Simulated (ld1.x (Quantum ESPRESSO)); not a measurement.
Np (Z = 93): excitation energies, all-electron against TM

Np, norm-conserving Troullier–Martins (Kleinman–Bylander form), made with ld1.x (Quantum ESPRESSO) 7.5 (LDA (PZ), fully relativistic). Core [Xe] 4f14 5d10 6s2, reference 5f4 6p6 6d1 7s2 7p0. Waves: 7s (bound): rc 2.70 bohr; 6d (bound): rc 3.50 bohr; 5f (bound): rc 1.10 bohr; 6p (bound): rc 1.65 bohr. Local part: the p channel. Core correction: a·sin(br)/r model core inside 0.60 bohr.

Open shells are filled in proportion to 2j + 1 (rel_dist='average').

Energies are relative to the spin-unpolarised reference configuration 5f4 6p6 6d1 7s2 7p0; without spin polarisation the order of configurations can differ from experiment. The p channel is local and has no spin–orbit splitting in the pseudo-atom.

```csv
valence configuration,charge,ΔE all-electron (eV),error AE − PS (meV)
5f4 6p6 6d1 7s1 7p0,+1,7.053,+8.6
5f4 6p6 6d1 7s0 7p0,+2,19.608,-5.5
5f4 6p6 6d0 7s0 7p0,+3,38.164,-18
5f3 6p6 6d2 7s1 7p0,+1,10.530,+288
5f5 6p6 6d0 7s2 7p0,0,-0.789,-33
5f4 6p6 6d0 7s2 7p0,+1,5.583,+62
5f3 6p6 6d1 7s2 7p0,+1,9.545,+808
```

These tests converged, but a pseudo level misses the all-electron one widely, so the file describes the atom poorly there or has found another state: 5f4 6p6 6d1 7s1 7p0: 6p by 7.1 eV; 5f4 6p6 6d1 7s0 7p0: 6p by 7.1 eV; 5f4 6p6 6d0 7s0 7p0: 6p by 7.2 eV (a node warning on the way); 5f3 6p6 6d2 7s1 7p0: 6p by 8.4 eV; 5f5 6p6 6d0 7s2 7p0: 6p by 6.6 eV; 5f4 6p6 6d0 7s2 7p0: 6p by 7.4 eV; 5f3 6p6 6d1 7s2 7p0: 6p by 9.2 eV.

An occupied level of the Bessel-basis test differs from the generator's by 0.58 Ry, so cutoffs and ghosts were not judged. The potential misses its own reference levels by up to 7.0 eV, so it is not fit for use.

Time and hardware: the run behind this took 3.1 s of wall time on one thread (processor not recorded).
